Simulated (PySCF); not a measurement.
Geometry (Å), atoms numbered from 1 in this order:
```xyz
14

Nb    0.195   -0.010   -1.330
C    -1.242   -0.097    0.776
C    -0.509    1.108    0.782
C     0.877    0.786    0.831
C     0.995   -0.623    0.852
C    -0.316   -1.168    0.797
H    -2.324   -0.191    0.693
H    -0.928    2.112    0.728
H     1.704    1.495    0.833
H     1.926   -1.188    0.867
H    -0.565   -2.228    0.768
O     1.783   -0.013   -1.911
Cl   -0.807    1.827   -2.329
Cl   -0.810   -1.853   -2.313
```

Geometry: PBE0-D3(BJ)/def2-SVP; GIAO absolute shieldings from PySCF 2.14.0 with density-fitted response routines, gas phase, scalar relativity only through the core potential, averaged over equivalent atoms.

At KT2/pcSseg-1 (def2-TZVP on Nb) (215 basis functions, 2.3 min wall time on 1 thread of an Arm Neoverse N1, shared host):
| atoms | σ (ppm) |
| --- | --- |
| C2/C3/C4/C5/C6 | 73.5 |
| H7/H8/H9/H10/H11 | 24.85 |
| O12 | -589.2 |
| Cl13/Cl14 | 525.3 |

**Question.** What do these become at PBE0/pcSseg-1 (def2-TZVP on Nb)?

**Answer.** 
| atoms | σ at PBE0/pcSseg-1 (def2-TZVP on Nb) | change |
| --- | --- | --- |
| C2/C3/C4/C5/C6 | 65.8 | -7.7 |
| H7/H8/H9/H10/H11 | 24.75 | -0.10 |
| O12 | -679.2 | -90.0 |
| Cl13/Cl14 | 567.4 | +42.1 |

The largest change is at O12 (oxygen bonded to Nb). Cost: 215 basis functions, 89 s wall time on 1 thread of an Arm Neoverse N1, shared host.

Nb is described by an effective core potential, so it has no shielding of its own here; spin–orbit effects on the atoms bonded to it, which can be large, are absent, and the values of these neighbours are rough. The averaged C atoms aren't alike in the static structure (σ from 65 to 81 ppm); the average presumes fast exchange among these sites.
